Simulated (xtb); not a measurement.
Here is a job for xtb.
```
$ xtb mol.xyz --gfn 0 --chrg -1 --uhf 1 --json

# file mol.xyz
14

B      1.25460000     0.28220000     0.81690000
H      1.84900000    -0.72330000     1.06550000
H      1.76290000     0.91750000    -0.05490000
H      1.03460000     0.93010000     1.79660000
C     -0.10710000    -1.14110000    -0.83750000
N     -0.21740000    -0.18940000     0.25800000
C     -1.03850000     0.95350000    -0.11320000
H     -1.08970000    -1.47870000    -1.18160000
H      0.41760000    -0.66330000    -1.66360000
H      0.47850000    -1.99910000    -0.51580000
H     -0.63880000    -0.65320000     1.05850000
H     -2.04080000     0.64840000    -0.42920000
H     -0.55050000     1.48220000    -0.93080000
H     -1.11440000     1.63410000     0.73130000
```

Task: What does this run give for the partial charges in atom order, total energy?

Result: 
```json
{
 "partial_charges_in_atom_order": "B1 -0.18, H2 -0.03, H3 -0.01, H4 -0.03, C5 -0.03, N6 -0.56, C7 -0.03, H8 -0.06, H9 -0.03, H10 -0.05, H11 0.15, H12 -0.06, H13 -0.03, H14 -0.05",
 "total_energy": "-15.3719 Eh"
}
```
